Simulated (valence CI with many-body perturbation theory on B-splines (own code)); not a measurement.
## At61+: E2, M1 decay

Calculated by configuration interaction combined with many-body perturbation theory (CI+MBPT): six valence electrons over a frozen Dirac-Fock core [Ar], a basis of 7 s, 7 p, 8 d, 6 f, 4 g, 1 h functions for each j, with the one-electron correlation potential Σ1 (screened to all orders), the two-electron term Σ2, the three-electron term Σ3, Breit, model QED; selected single and double excitations, second order for the rest, scaled by the run's own slope (own B-spline code, finite nucleus).

No measured spectrum was set against this ion. As an estimate, large intervals hold to a few tenths of a per cent, small ones and those within an open d or f shell to about a per cent. Core correlation moves these levels by up to 19000 cm⁻¹, and in measured spectra 5 to 20 % of such shifts remained as error; rates that hang on mixing are uncertain with them. Among the levels kept, up to 1100 cm⁻¹ of a level comes from second order outside the variational space, and about a tenth of that is noise between levels of different J, which matters for small intervals. The list stops below the first excitations out of the core. Only levels of the ground parity were solved; by the run's estimate the other parity begins above the list, which can be wrong where configurations are misplaced.

Lines 1 to 50 of 79 in falling wavelength, among levels below 2508500 cm⁻¹, chosen from the decays that carry over 1 % of a level's rate. Wavelengths and rates use the calculated energies. Electric multipoles are in the length gauge with retardation, E1 and E2 with the static RPA response of the core. M1 uses the relativistic operator with retardation. Weak lines are less certain than strong ones. Lines between different terms over intervals too small for the method are left out, as are lines whose strength nearly cancels. The highest levels of a list are the least certain. Branching is blank where the lifetime is uncertain.

Levels are named by their leading jj configuration (3d3/2^4 stands for four electrons in 3d with j = 3/2), which in mixed levels can hold well under half, so a name can repeat and another be missing. Letters in brackets count levels of one name in rising energy.

```
λ vac (Å)                      Upper                      Lower  Type   A (s⁻¹)  Branch %
     1257      (3d3/2^4 3d5/2^2) J=2      (3d3/2^4 3d5/2^2) J=4    E2  3.88e-02     100.0
    732.4  (3d3/2^3 3d5/2^3) J=4 [b]  (3d3/2^3 3d5/2^3) J=3 [b]    M1  4.65e+03       1.6
    523.7      (3d3/2^4 3d5/2^2) J=0      (3d3/2^4 3d5/2^2) J=2    E2  1.17e+01     100.0
    505.7      (3d3/2^3 3d5/2^3) J=0  (3d3/2^3 3d5/2^3) J=1 [a]    M1  8.93e+04          
    445.4  (3d3/2^3 3d5/2^3) J=4 [b]      (3d3/2^3 3d5/2^3) J=5    M1  1.34e+04       4.5
    336.5  (3d3/2^3 3d5/2^3) J=4 [b]  (3d3/2^3 3d5/2^3) J=4 [a]    M1  3.33e+04      11.2
    314.5  (3d3/2^3 3d5/2^3) J=2 [b]  (3d3/2^3 3d5/2^3) J=3 [a]    M1  7.12e+04       3.4
    130.8  (3d3/2^2 3d5/2^4) J=2 [a]  (3d3/2^3 3d5/2^3) J=1 [b]    M1  6.72e+05       1.2
    126.4      (3d3/2^2 3d5/2^4) J=0  (3d3/2^3 3d5/2^3) J=1 [b]    M1  1.88e+06       3.0
    123.5  (3d3/2^3 3d5/2^3) J=1 [a]      (3d3/2^4 3d5/2^2) J=0    M1  3.97e+06      12.7
    120.9  (3d3/2^2 3d5/2^4) J=4 [a]  (3d3/2^3 3d5/2^3) J=4 [b]    M1  5.43e+05       1.3
    119.4  (3d3/2^2 3d5/2^4) J=3 [a]  (3d3/2^3 3d5/2^3) J=3 [c]    M1  5.49e+05       1.4
    118.8  (3d3/2^2 3d5/2^4) J=3 [a]  (3d3/2^3 3d5/2^3) J=2 [b]    M1  1.20e+06       3.0
    115.5      (3d3/2^2 3d5/2^4) J=5  (3d3/2^3 3d5/2^3) J=4 [b]    M1  3.40e+06      13.4
    109.4  (3d3/2^2 3d5/2^4) J=2 [a]  (3d3/2^3 3d5/2^3) J=3 [b]    M1  7.68e+05       1.4
    108.5  (3d3/2^2 3d5/2^4) J=3 [b]  (3d3/2^3 3d5/2^3) J=2 [b]    M1  1.07e+06       3.8
    106.6      (3d3/2^2 3d5/2^4) J=1  (3d3/2^3 3d5/2^3) J=2 [b]    M1  5.09e+06      14.8
    106.6  (3d3/2^2 3d5/2^4) J=3 [b]  (3d3/2^3 3d5/2^3) J=4 [b]    M1  6.18e+06      22.0
    106.2      (3d3/2^2 3d5/2^4) J=1  (3d3/2^3 3d5/2^3) J=1 [b]    M1  5.24e+06      15.2
    105.4  (3d3/2^2 3d5/2^4) J=4 [b]  (3d3/2^3 3d5/2^3) J=3 [c]    M1  9.01e+05       4.5
    105.2  (3d3/2^3 3d5/2^3) J=3 [a]      (3d3/2^4 3d5/2^2) J=2    M1  6.97e+06      25.5
    103.8  (3d3/2^2 3d5/2^4) J=4 [a]  (3d3/2^3 3d5/2^3) J=3 [b]    M1  1.63e+06       3.8
    103.2  (3d3/2^2 3d5/2^4) J=4 [b]  (3d3/2^3 3d5/2^3) J=4 [b]    M1  2.52e+05       1.3
    103.0  (3d3/2^2 3d5/2^4) J=2 [b]  (3d3/2^3 3d5/2^3) J=2 [b]    M1  8.17e+05       3.5
    102.6  (3d3/2^2 3d5/2^4) J=2 [b]  (3d3/2^3 3d5/2^3) J=1 [b]    M1  4.01e+05       1.7
    100.5  (3d3/2^2 3d5/2^4) J=3 [a]  (3d3/2^3 3d5/2^3) J=3 [b]    M1  1.83e+06       4.5
    99.95  (3d3/2^3 3d5/2^3) J=1 [a]      (3d3/2^4 3d5/2^2) J=2    M1  2.73e+07      87.3
    99.17      (3d3/2^2 3d5/2^4) J=1      (3d3/2^3 3d5/2^3) J=0    M1  6.67e+06      19.4
    99.12  (3d3/2^2 3d5/2^4) J=3 [a]  (3d3/2^3 3d5/2^3) J=2 [a]    M1  5.89e+06      14.5
    97.20  (3d3/2^2 3d5/2^4) J=2 [a]  (3d3/2^3 3d5/2^3) J=1 [a]    M1  1.28e+07      23.2
    97.06  (3d3/2^3 3d5/2^3) J=3 [a]      (3d3/2^4 3d5/2^2) J=4    M1  2.04e+07      74.5
    96.68  (3d3/2^3 3d5/2^3) J=4 [a]      (3d3/2^4 3d5/2^2) J=4    M1  2.37e+07     100.0
    95.08  (3d3/2^2 3d5/2^4) J=4 [a]      (3d3/2^3 3d5/2^3) J=5    M1  6.32e+06      14.8
    94.76      (3d3/2^2 3d5/2^4) J=0  (3d3/2^3 3d5/2^3) J=1 [a]    M1  5.96e+07      97.0
    93.11  (3d3/2^3 3d5/2^3) J=1 [b]      (3d3/2^4 3d5/2^2) J=0    M1  1.07e+07      92.0
    93.03  (3d3/2^2 3d5/2^4) J=3 [b]  (3d3/2^3 3d5/2^3) J=3 [b]    M1  1.14e+07      40.5
    92.72  (3d3/2^2 3d5/2^4) J=2 [a]  (3d3/2^3 3d5/2^3) J=3 [a]    M1  4.08e+07      74.0
    92.21  (3d3/2^2 3d5/2^4) J=2 [c]  (3d3/2^3 3d5/2^3) J=3 [c]    M1  1.16e+07      32.1
    91.89  (3d3/2^2 3d5/2^4) J=2 [c]  (3d3/2^3 3d5/2^3) J=2 [b]    M1  1.27e+07      35.2
    91.83  (3d3/2^2 3d5/2^4) J=3 [b]  (3d3/2^3 3d5/2^3) J=2 [a]    M1  7.15e+06      25.4
    91.69      (3d3/2^2 3d5/2^4) J=5      (3d3/2^3 3d5/2^3) J=5    M1  6.77e+06      26.7
    91.57  (3d3/2^2 3d5/2^4) J=2 [c]  (3d3/2^3 3d5/2^3) J=1 [b]    M1  6.05e+06      16.8
    91.40      (3d3/2^2 3d5/2^4) J=5      (3d3/2^3 3d5/2^3) J=6    M1  1.37e+07      54.0
    90.80  (3d3/2^3 3d5/2^3) J=2 [a]      (3d3/2^4 3d5/2^2) J=2    M1  1.50e+07      99.9
    90.62      (3d3/2^3 3d5/2^3) J=6      (3d3/2^4 3d5/2^2) J=4    E2  5.90e+02     100.0
    90.47      (3d3/2^2 3d5/2^4) J=1  (3d3/2^3 3d5/2^3) J=2 [a]    M1  4.96e+06      14.4
    90.43  (3d3/2^2 3d5/2^4) J=4 [b]  (3d3/2^3 3d5/2^3) J=3 [b]    M1  3.43e+06      17.1
    90.34      (3d3/2^3 3d5/2^3) J=5      (3d3/2^4 3d5/2^2) J=4    M1  5.06e+06      99.8
    89.66  (3d3/2^3 3d5/2^3) J=3 [b]      (3d3/2^4 3d5/2^2) J=2    M1  2.39e+06      27.3
    89.53      (3d3/2^2 3d5/2^4) J=6      (3d3/2^3 3d5/2^3) J=5    M1  4.20e+06      29.4
```

Time and hardware: the run behind this took 4.8 min on one thread of Intel Xeon at 2.3 GHz. The host was shared with other jobs, which can slow a run.
